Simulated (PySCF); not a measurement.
## Dipole moment and polarisability of (OMe)3Zr-O-SiH3

Compound: (OMe)3Zr-O-SiH3, C₃H₁₂O₄SiZr (singlet state).
Geometry (PBE0-D3(BJ)/def2-SVP, Å), atoms numbered from 1 in this order:
```xyz
21
C3H12O4SiZr angstrom
Zr    -0.0596    0.0028    0.0001
O     -1.1918   -1.2560    0.9174
C     -2.0426   -2.0678    1.6408
O     -0.9602    0.6595   -1.5694
C     -1.6624    1.1608   -2.6475
O      0.3706    1.4682    1.1730
C      0.6362    2.5563    1.9807
O      1.6048   -0.8913   -0.5410
Si     3.0203   -1.6319   -0.9517
H     -3.0023   -2.2130    1.1130
H     -2.2665   -1.6332    2.6320
H     -1.5958   -3.0647    1.8062
H     -2.6894    0.7543   -2.6812
H     -1.7376    2.2624   -2.5995
H     -1.1671    0.9000   -3.6000
H     -0.1234    2.6597    2.7766
H      0.6422    3.4957    1.3988
H      1.6225    2.4578    2.4691
H      3.8412   -1.9101    0.2681
H      2.7532   -2.9304   -1.6454
H      3.8210   -0.7632   -1.8698
```

Level: wB97X-D/def2-SVPD (PySCF), static field, nuclei fixed, core orbitals frozen in the response. The polarisability tensor in these axes (au):

```
x   125.72  -0.88  -0.51
y    -0.88 123.93  -0.05
z    -0.51  -0.05 123.80
```

**Question.** Diagonalise the tensor; give its mean and Δα, where Δα² is half the sum of the squared differences of the eigenvalues.

**Answer.** Principal values 123.39, 123.89 and 126.17 au; mean 124.48 au = 18.45 Å³ = 20.52 × 10⁻⁴⁰ C²·m²/J; Δα = 2.57 au (2 % of the mean).

**Question.** What is the dipole moment, and where does it point?

**Answer.** (-1.52, 0.91, 0.54) D, 1.85 D in size, pointing from the negative to the positive side. Measured along this direction, the outermost atoms are H20 at the negative end and H16 at the positive end.

**Question.** In TDDFT the mean static polarisability is Σ f/ω² over all singlet excitations (ω in hartree). How much of it do the 10 lowest give? Their energies (eV) and oscillator strengths: 7.03, 0.0001; 7.15, 0.0016; 7.15, 0.0011; 7.17, 0.0001; 7.18, 0.0003; 7.33, 0.0003; 7.38, 0.0057; 7.43, 0.0038; 7.44, 0.0006; 7.45, 0.0046.

**Answer.** They add up to 0.25 au, 0.2 % of the 124.48 au; the largest single term is 0.08 au, from the state at 7.38 eV. Terms in order: 0.00, 0.02, 0.02, 0.00, 0.00, 0.00, 0.08, 0.05, 0.01, 0.06 au. Higher excitations give the rest. The strengths listed sum to 0.018.

**Question.** Molar refractivity from α?

**Answer.** Lorentz–Lorenz: R = (4π/3)N_A α = 2.5225 cm³/(mol·Å³) × 18.45 Å³ = 46.5 cm³/mol, in the limit of long wavelengths.

**Question.** Refractivity n − 1 of an ideal gas of it at 400 K and 1 atm, from the electronic α?

**Answer.** N = p/kT = 1.8347 × 10¹⁹ cm⁻³, so n − 1 = 2π × N × 18.45 × 10⁻²⁴ cm³ = 2127 × 10⁻⁶ at long wavelengths.

Geometry: PBE0-D3(BJ)/def2-SVP; no solvent, vibrations or thermal averaging. Atoms past krypton carry effective core potentials; spin–orbit coupling is left out.

Timing: the TDDFT wB97X-D/def2-SVPD run behind this (21 atoms in its input) took 4.1 min of wall time on one thread of Arm Neoverse V1, with a peak memory of 1.7 GiB. The host was shared with other jobs, which can slow a run.
